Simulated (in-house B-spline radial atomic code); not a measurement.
**Ionising Th²⁺ with different functionals**

Computed with an all-electron radial atomic-structure program (B-spline basis): four-component Dirac-Coulomb Hamiltonian, Fermi nucleus of rms radius 5.7848 fm, spin-restricted, spherical fractional occupations for the functionals, and exact exchange of hybrids averaged over the configuration. The ionisation energy is the difference of two self-consistent energies, [Rn] 5f1 6d1 → [Rn] 5f1, without Breit or QED terms; ε is the level of the shell that loses the electron (mean over j). The electron is taken from both j subshells in proportion to 2j + 1, so the result is a j average, not the step between ground levels.

```json
{"method": "B97-1", "rung": "global hybrid", "ΔSCF (eV)": "17.41", "-ε(6d) (eV)": "14.47"}
{"method": "PBE0", "rung": "global hybrid", "ΔSCF (eV)": "?", "-ε(6d) (eV)": "?"}
{"method": "BHandHLYP", "rung": "global hybrid", "ΔSCF (eV)": "17.45", "-ε(6d) (eV)": "15.63"}
{"method": "CAM-B3LYP", "rung": "range-separated hybrid", "ΔSCF (eV)": "?", "-ε(6d) (eV)": "?"}
```

Q: What does PBE0 give?

A: ΔSCF 17.47 eV, and -ε(6d) = 14.69 eV.

Q: What does CAM-B3LYP give?

A: ΔSCF 17.59 eV, and -ε(6d) = 16.01 eV.

Q: Among the functionals, which spreads more, the ΔSCF values or the orbital energies?

A: The orbital energies: ΔSCF values span about 0.18 eV and the orbital energies 1.53 eV; here energy differences depend much less on the functional than eigenvalues do.

Q: How do they compare with the NIST value?

A: NIST lists 18.32 eV ± 0.05 (semi-empirical, ground level to ground level). Errors run from -0.91 to -0.73 eV. The correlated functionals all miss on the same side by more than they spread, so the cause is common to them (Breit-QED terms, spin polarisation, the choice among j levels, multiplet and fine-structure energies, or a listed next ion that isn't the cheapest removal here) and closeness doesn't rank the functionals.

Run times: 4 timed runs behind this took 4.8 to 24 s of wall time each, on one thread (processor not recorded).
